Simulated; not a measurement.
The gradient vanishes at this geometry of SiH5.

```xyz
6

Si     0.0000     0.0000     0.0000
H      1.6068     0.0000     0.0000
H      0.4965     1.5283     0.0000
H     -1.2999     0.9445     0.0000
H     -1.2999    -0.9445     0.0000
H      0.4965    -1.5283     0.0000
```
Charge 0, spin multiplicity 2.

Task: A frequency calculation with PBE/def2-TZVP, unrestricted follows. What does it show?

Result: Saddle of order 5, 1833i, 1833i, 368i, 365i, 365i cm⁻¹. Vibrational wavenumbers (cm⁻¹): 1833i, 1833i, 368i, 365i, 365i, 653, 653, 1286, 1286, 1622, 1622, 1709. The lowest imaginary mode moves mainly H4, H5, H6, H3. Stepping along it and relaxing lowers the energy by 4.76 eV: the bonds are kept, in a shape that is trigonal bipyramidal (that point against this one: H–Si 1.51/1.60 against 1.61 Å; sorted bond angles differing by up to 54°, perhaps another electronic state), and the point group is then D3h (minimum). At the final point <S²> = 0.76. At the first point: <S²> is 1.78 against 0.75 for a pure state, so the energy is that of a mixture of spin states.
